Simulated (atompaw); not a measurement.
**Pseudopotential generation for Pa (Z = 91): PAW (atompaw), PBE, scalar-relativistic.**

```json
{
  "Element": "Pa",
  "Generator": "atompaw 4.2.0.5",
  "Type": "PAW",
  "Functional": "PBE",
  "Relativity": "scalar-relativistic",
  "Frozen core": "[Rn]",
  "Valence charge": "5",
  "Reference configuration": "5f2 6d1.5 7s1.5 7p0",
  "Partial waves": "7s (bound): rc 3.00 bohr; 7s channel at 2.05 Ry: rc 3.00 bohr; 7p (bound, empty): rc 3.00 bohr; 7p channel at 1.95 Ry: rc 3.00 bohr; 6d (bound): rc 3.00 bohr; 6d channel at 2.15 Ry: rc 3.00 bohr; 5f (bound): rc 3.00 bohr; 5f channel at 4.7 Ry: rc 3.00 bohr",
  "Local potential": "vpsmatchnc scheme with l = 4 at 0 Ry, radius 2.25 bohr",
  "Core correction": "smooth core density matched at 2.72 bohr",
  "Augmentation charge": "sinc compensation charge, radius 2.95 bohr; PAW radius 3.00 bohr; waves and projectors: custom polynom gramschmidtortho"
}
```

Poles of the logarithmic derivatives, all-electron (AE) and pseudo (PS). s: poles at 2.7 (AE) and 2.7 (PS) Ry. p: poles at -1.3, 4.5 (AE) and -1.4, 4.5 (PS) Ry. d: poles at 1.0 (AE) and 1.0, 4.6 (PS) Ry. f: poles at 0.0, 4.1 (AE) and 0.0, 4.1 (PS) Ry. Test radius 3.01 bohr.

* Cutoffs needed: 12 Ry and 21 Ry (the cutoffs (Ry, on a coarse ladder) from which the occupation-weighted sum of valence levels, in a spherical-Bessel basis at the reference potential, stays within 10 and 1 mRy of its value at 400 Ry)
* Ghost test: ghost states, extra bound levels that the all-electron valence spectrum of the same l lacks: s at -72.1 eV, s at -53.7 eV, p at -22.9 eV; a true bound ghost makes a file unfit for plane-wave use (spherical-Bessel basis up to 400 Ry, 20 bohr box)
* Lowest eigenvalue of the overlap operator: 0.21 (s channel)
* Overlap eigenvalues printed by atompaw (projector basis): 0.0542, 0.231, 0.991, 1.94, 44.4, 45.8, 376, 1.17e+04
* Share of each valence orbital outside the PAW sphere: 7s 80 %, 7p 96 %, 6d 53 %, 5f 7 %

Run time: the atompaw run behind this took 12 s (wall time) on one thread (processor not recorded).
